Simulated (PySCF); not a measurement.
Computed with B3LYP-D3(BJ)/def2-TZVP // PBE-D3(BJ)/def2-SVP (PySCF). Gas-phase values, no solvent. One relaxed conformer stands for a flexible species; it need not be the lowest. B3LYP has the VWN-RPA correlation part, as in Gaussian. 

Reference species: [Zr(NH2)3(OCH3)] (neutral, multiplicity 1).

- HOMO: -6.48 eV
- HOMO–LUMO gap: 6.19 eV
- coordination number: 4

Changed species: [Zr(NH2)4] (0 of 4 NH2 replaced by OCH3; the reference has 1 of 4 NH2 replaced by OCH3).

### Question
Predict the effect on the HOMO, HOMO–LUMO gap and coordination number.

### Answer
the HOMO stays essentially unchanged; the HOMO–LUMO gap decreases by 0.05 eV, to 6.14 eV; the coordination number hardly moves.
